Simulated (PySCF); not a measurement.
water (H2O), singlet, at a GFN2-xTB geometry; HF/6-31G (PySCF).

This input is right and runs as meant.

PySCF was given this input:
```python
from pyscf import gto, scf

mol = gto.M(
    atom='''
O 
H  1 0.959209
H  1 0.959210 2 107.223637
''',
    basis='6-31g',
    verbose=4,
)

mf = scf.RHF(mol)
mf.kernel()
```

It converges to -75.98476 Eh.

Edit:
```diff
 mf = scf.RHF(mol)
+mf.max_cycle = 3
 mf.kernel()
```

Problem. What does the program do after this edit?

Solution. max_cycle is too small for the SCF. The run doesn't converge: `SCF not converged.`.

Edit:
```diff
     basis='6-31g',
+    spin=1,
 )
```

Problem. What does the program do after this edit?

Solution. spin was given the multiplicity 2S+1, but PySCF reads 2S. The program stops before any SCF cycle: `RuntimeError: Electron number 10 and spin 1 are not consistent`.

Edit:
```diff
     basis='6-31g',
+    max_memory=4,
 )
```

Problem. What happens when this is run?

Solution. max_memory was typed in GB, but PySCF reads MB. The program accepts it and gives the same energy as the correct input, -75.98476 Eh, so here the slip does no harm.

Edit:
```diff
 ''',
-    basis='6-31g',
+    basis='6-3g',
 )
```

Problem. Predict the outcome of the edited job.

Solution. The basis name is misspelt as 6-3g. The program stops before any SCF cycle: `pyscf.lib.exceptions.BasisNotFoundError: 6-3g`.
